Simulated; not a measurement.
Reaction (formal exchange of groups at a B–Si bond): `B[SiH]1CC1=C` + `COC` → `BCOC` + `C=C1C[SiH2]1`

Calculated with an electronic-structure code (gas phase, PBE0-D4/def2-TZVP geometries, no zero-point term in ΔE). CCSD(T)/CBS is the MP2 limit (def2-TZVPP, def2-QZVPP) plus CCSD(T) − MP2 in def2-TZVPP, frozen cores. Each species was taken in one conformer, which may not be the lowest.

```json
{"species": "`B[SiH]1CC1=C`", "CCSD(T)/CBS(def2) energy (Eh)": "-432.13477"}
{"species": "`COC`", "CCSD(T)/CBS(def2) energy (Eh)": "-154.86276"}
{"species": "`BCOC`", "CCSD(T)/CBS(def2) energy (Eh)": "-180.23463"}
{"species": "`C=C1C[SiH2]1`", "CCSD(T)/CBS(def2) energy (Eh)": "-406.76452"}
```

**Question.** Work out ΔE.

**Answer.** ΔE = (-180.23463) + (-406.76452) − (-432.13477) − (-154.86276) = -0.00162 Eh = -4.3 kJ/mol.

Largest T1 diagnostic among the species: 0.016.

From PBE to PBE0 (25 % exact exchange), in def2-TZVPP and without D4, ΔE moves by −7.6 kJ/mol. In def2-TZVPP, CCSD(T) changes the Hartree–Fock value by +17.9 kJ/mol (the triples alone add +4.2 kJ/mol) and MP2 changes it by +15.2 kJ/mol.

Wall-clock times of runs on species here (9 to 12 atoms): PBE0-D4/def2-TZVPP single point (4 runs), 1.1 to 3.2 s each; PBE0-D4/def2-TZVP vibrational analysis (3 runs), 36 s to 2.5 min each. They ran on 2 to 4 threads of Arm Neoverse V1 or Arm Neoverse V2. The hosts were shared, so the times are rough. The program was a development build.
